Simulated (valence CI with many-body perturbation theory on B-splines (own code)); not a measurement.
**E1 line list for Md LXXXVIII**

Level of theory: valence CI with perturbative core correlation (CI+MBPT): four valence electrons over a frozen Dirac-Fock core [Ne], radial functions for each j: 11 s, 11 p, 9 d, 7 f, 5 g, 2 h, 1 i, with the one-electron correlation potential Σ1, the two-electron term Σ2, the three-electron term Σ3, Breit, model QED; selected CI, second order for the rest (own B-spline code, finite nucleus).

The last digits are not significant, and no measured levels were compared; by estimate large intervals hold to a few tenths of a per cent, small ones and those within an open d or f shell to about a per cent.

Lines 151 to 200 of 275 in falling wavelength, among levels below 333.05 Ry, chosen from the strongest by gf and those to the six lowest levels. Wavelengths and rates use the calculated energies. Electric multipoles are in the length gauge, E1 and E2 with the static RPA response of the core. Weak lines are less certain than strong ones. Lines between different terms over intervals too small for the method are left out, as are lines whose strength nearly cancels. The highest levels of a list are the least certain.

Levels are named by their leading jj configuration (3d3/2^4 stands for four electrons in 3d with j = 3/2), which in mixed levels can hold well under half, so a name can repeat and another be missing. Letters in brackets count levels of one name in rising energy.

```csv
λ vac (nm),Upper,Lower,A (s⁻¹),S (a.u.) with core polarisation,S without
0.6171,(3p1/2^2 3p3/2^2) J=0,(3s 3p1/2^2 3p3/2) J=1,1.57e+13,1.82e-03,1.84e-03
0.6169,(3p1/2^2 3p3/2 3d3/2) J=2,(3s 3p1/2^2 3d3/2) J=1,1.90e+13,1.10e-02,1.11e-02
0.6166,(3s 3p1/2 3p3/2 3d3/2) J=3 [b],(3s^2 3p1/2 3d3/2) J=2,1.33e+13,1.08e-02,1.09e-02
0.6163,(3s 3p1/2 3p3/2 3d5/2) J=3 [d],(3s^2 3p1/2 3d5/2) J=3,1.43e+13,1.15e-02,1.17e-02
0.6162,(3s 3p1/2 3p3/2^2) J=1 [a],(3s^2 3p1/2 3p3/2) J=1,1.27e+13,4.40e-03,4.45e-03
0.6157,(3s 3p1/2 3p3/2 3d5/2) J=2 [c],(3s^2 3p1/2 3d5/2) J=2,4.52e+12,2.60e-03,2.63e-03
0.6151,(3s 3p1/2 3p3/2 3d5/2) J=3 [d],(3s^2 3p1/2 3d5/2) J=2,1.86e+13,1.50e-02,1.51e-02
0.6150,(3s 3p1/2 3p3/2 3d5/2) J=1 [c],(3s^2 3p1/2 3d5/2) J=2,3.21e+12,1.11e-03,1.12e-03
0.6149,(3p1/2^2 3p3/2 3d3/2) J=1,(3s 3p1/2^2 3d3/2) J=1,5.70e+12,1.96e-03,1.98e-03
0.6147,(3p1/2^2 3p3/2^2) J=2,(3s 3p1/2^2 3p3/2) J=2,1.70e+12,9.74e-04,9.82e-04
0.6142,(3s 3p1/2 3p3/2 3d3/2) J=1 [b],(3s^2 3p1/2 3d3/2) J=2,1.05e+13,3.60e-03,3.64e-03
0.6132,(3s 3p1/2 3p3/2 3d3/2) J=3 [c],(3s^2 3p1/2 3d3/2) J=2,4.06e+13,3.23e-02,3.27e-02
0.6131,(3p1/2^2 3p3/2 3d3/2) J=3,(3s 3p1/2^2 3d3/2) J=2,4.90e+13,3.90e-02,3.94e-02
0.6128,(3s 3p1/2 3p3/2^2) J=1 [b],(3s^2 3p1/2 3p3/2) J=2,5.12e+13,1.74e-02,1.76e-02
0.6127,(3s 3p1/2 3p3/2 3d3/2) J=1 [c],(3s^2 3p1/2 3d3/2) J=2,4.74e+13,1.62e-02,1.63e-02
0.6122,(3s 3p1/2 3p3/2 3d3/2) J=1 [b],(3s 3p1/2^2 3p3/2) J=1,2.35e+12,8.00e-04,8.09e-04
0.6112,(3s 3p1/2 3p3/2 3d5/2) J=2 [d],(3s^2 3p1/2 3d5/2) J=3,4.11e+13,2.32e-02,2.34e-02
0.6107,(3s 3p1/2 3p3/2 3d3/2) J=2 [c],(3s^2 3p1/2 3d3/2) J=2,1.18e+13,6.61e-03,6.69e-03
0.6106,(3s 3p1/2 3p3/2 3d3/2) J=1 [c],(3s 3p1/2^2 3p3/2) J=1,2.52e+11,8.50e-05,8.60e-05
0.6100,(3s 3p1/2 3p3/2 3d5/2) J=2 [d],(3s^2 3p1/2 3d5/2) J=2,1.08e+13,6.08e-03,6.14e-03
0.6096,(3s 3p1/2 3p3/2 3d3/2) J=2 [b],(3s 3p1/2^2 3p3/2) J=2,4.73e+12,2.64e-03,2.67e-03
0.6091,(3s 3p1/2 3p3/2^2) J=1 [b],(3s^2 3p1/2 3p3/2) J=1,1.22e+13,4.09e-03,4.14e-03
0.6087,(3s 3p1/2 3p3/2 3d3/2) J=2 [c],(3s 3p1/2^2 3p3/2) J=1,3.10e+12,1.73e-03,1.74e-03
0.6078,(3s^2 3d3/2^2) J=2,(3s^2 3p1/2 3d3/2) J=1,1.08e+14,6.01e-02,6.07e-02
0.6050,(3s 3p1/2 3p3/2 3d3/2) J=3 [b],(3s 3p1/2^2 3p3/2) J=2,3.36e+13,2.57e-02,2.60e-02
0.6045,(3s^2 3p3/2 3d3/2) J=3,(3s^2 3p1/2 3p3/2) J=2,4.16e+13,3.18e-02,3.21e-02
0.6027,(3s 3p1/2 3p3/2 3d3/2) J=1 [b],(3s 3p1/2^2 3p3/2) J=2,3.67e+13,1.19e-02,1.20e-02
0.6018,(3s 3p1/2 3p3/2 3d3/2) J=3 [c],(3s 3p1/2^2 3p3/2) J=2,9.93e+12,7.47e-03,7.56e-03
0.6015,(3s 3p1/2 3p3/2 3d3/2) J=2 [d],(3s^2 3p1/2 3d3/2) J=2,3.00e+13,1.61e-02,1.63e-02
0.6013,(3s 3p1/2 3d3/2^2) J=1 [a],(3s 3p1/2^2 3d3/2) J=2,2.93e+13,9.41e-03,9.53e-03
0.6012,(3s 3p1/2 3p3/2 3d3/2) J=1 [c],(3s 3p1/2^2 3p3/2) J=2,7.17e+12,2.31e-03,2.33e-03
0.6010,(3s^2 3d3/2 3d5/2) J=3,(3s^2 3p1/2 3d5/2) J=3,5.65e+13,4.24e-02,4.28e-02
0.5999,(3s^2 3d3/2 3d5/2) J=3,(3s^2 3p1/2 3d5/2) J=2,2.74e+13,2.04e-02,2.06e-02
0.5996,(3s 3p1/2 3p3/2 3d3/2) J=2 [d],(3s 3p1/2^2 3p3/2) J=1,2.37e+13,1.26e-02,1.27e-02
0.5995,(3s 3p1/2 3p3/2 3d3/2) J=1 [d],(3s^2 3p1/2 3d3/2) J=2,7.96e+11,2.54e-04,2.57e-04
0.5993,(3s 3p1/2 3p3/2 3d3/2) J=2 [c],(3s 3p1/2^2 3p3/2) J=2,5.64e+13,2.99e-02,3.03e-02
0.5992,(3s^2 3p3/2 3d3/2) J=1,(3s^2 3p1/2 3p3/2) J=2,5.39e+12,1.72e-03,1.74e-03
0.5983,(3s^2 3p3/2 3d3/2) J=2,(3s^2 3p1/2 3p3/2) J=2,8.21e+13,4.34e-02,4.39e-02
0.5981,(3s^2 3d3/2 3d5/2) J=4,(3s^2 3p1/2 3d5/2) J=3,6.91e+13,6.57e-02,6.65e-02
0.5978,(3s 3p1/2 3d3/2^2) J=1 [a],(3s 3p1/2^2 3d3/2) J=1,3.14e+13,9.93e-03,1.00e-02
0.5977,(3s 3p1/2 3d3/2^2) J=1 [b],(3s 3p1/2^2 3d3/2) J=2,1.31e+13,4.16e-03,4.21e-03
0.5975,(3s 3p1/2 3p3/2 3d3/2) J=1 [d],(3s 3p1/2^2 3p3/2) J=1,9.42e+13,2.98e-02,3.01e-02
0.5973,(3s^2 3d3/2 3d5/2) J=2,(3s^2 3p1/2 3d5/2) J=3,2.01e+13,1.06e-02,1.07e-02
0.5971,(3s 3p1/2 3d3/2^2) J=0,(3s 3p1/2^2 3d3/2) J=1,7.42e+13,7.79e-03,7.88e-03
0.5969,(3s^2 3d3/2^2) J=0 [b],(3s^2 3p1/2 3d3/2) J=1,1.61e+14,1.69e-02,1.70e-02
0.5962,(3s 3p1/2 3d3/2^2) J=2 [b],(3s 3p1/2^2 3d3/2) J=2,8.27e+13,4.32e-02,4.37e-02
0.5961,(3s^2 3d3/2 3d5/2) J=2,(3s^2 3p1/2 3d5/2) J=2,6.45e+13,3.37e-02,3.41e-02
0.5960,(3s^2 3d3/2^2) J=0 [a],(3s 3p1/2^2 3p3/2) J=1,6.47e+13,6.76e-03,6.84e-03
0.5957,(3s^2 3p3/2 3d3/2) J=0,(3s^2 3p1/2 3p3/2) J=1,6.86e+13,7.16e-03,7.24e-03
0.5956,(3s^2 3p3/2 3d3/2) J=1,(3s^2 3p1/2 3p3/2) J=1,8.46e+13,2.65e-02,2.68e-02
```

The run behind this took 3.5 min of wall time on one thread of Arm Neoverse V1. The host was shared with other jobs.
